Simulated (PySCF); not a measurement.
Cost of excited-state runs on `C(#N)C[C@H]1SC[C@H]1[S-]`, [C5H6NS2]-, charge -1

Molfile (atoms numbered from 1):
```
C5H6NS2
     RDKit          3D

 14 14  0  0  0  0  0  0  0  0999 V2000
    3.6454   -0.0255    0.6994 N   0  0  0  0  0  0  0  0  0  0  0  0
    2.5253    0.2253    0.6385 C   0  0  0  0  0  0  0  0  0  0  0  0
    1.1359    0.5220    0.5587 C   0  0  0  0  0  0  0  0  0  0  0  0
    0.3304   -0.5844   -0.1175 C   0  0  1  0  0  0  0  0  0  0  0  0
   -0.8194   -1.4528    1.0210 S   0  0  0  0  0  0  0  0  0  0  0  0
   -1.9162   -0.3001    0.1161 C   0  0  0  0  0  0  0  0  0  0  0  0
   -0.8577   -0.0362   -0.9602 C   0  0  1  0  0  0  0  0  0  0  0  0
   -0.7327    1.6476   -1.5051 S   0  0  0  0  0  0  0  0  0  0  0  0
    0.7477    0.7360    1.5583 H   0  0  0  0  0  0  0  0  0  0  0  0
    0.9551    1.4217   -0.0765 H   0  0  0  0  0  0  0  0  0  0  0  0
    0.9821   -1.2833   -0.6464 H   0  0  0  0  0  0  0  0  0  0  0  0
   -2.1215    0.5798    0.7255 H   0  0  0  0  0  0  0  0  0  0  0  0
   -2.8498   -0.7554   -0.2119 H   0  0  0  0  0  0  0  0  0  0  0  0
   -1.0251   -0.6951   -1.8218 H   0  0  0  0  0  0  0  0  0  0  0  0
  1  2  3  0
  2  3  1  0
  3  4  1  0
  4  5  1  0
  5  6  1  0
  6  7  1  0
  7  8  1  0
  7  4  1  0
  3  9  1  0
  3 10  1  0
  4 11  1  6
  6 12  1  0
  6 13  1  0
  7 14  1  6
M  CHG  1   8  -1
M  END
```

PySCF with density fitting, on 1 thread of an Arm Neoverse V1, shared host. Command: `OMP_NUM_THREADS=1 python excited_run.py task.json out`

Question: How long does this run take, and how much memory?
- circular dichroism and optical rotation, wB97X-D/aug-cc-pVDZ; 16 states; writes grids

Answer: 
```
                                    run                level  basis functions  wall time  peak memory (GiB)
circular dichroism and optical rotation  wB97X-D/aug-cc-pVDZ              246    2.5 min                1.1
```
Times from a shared host are rough.
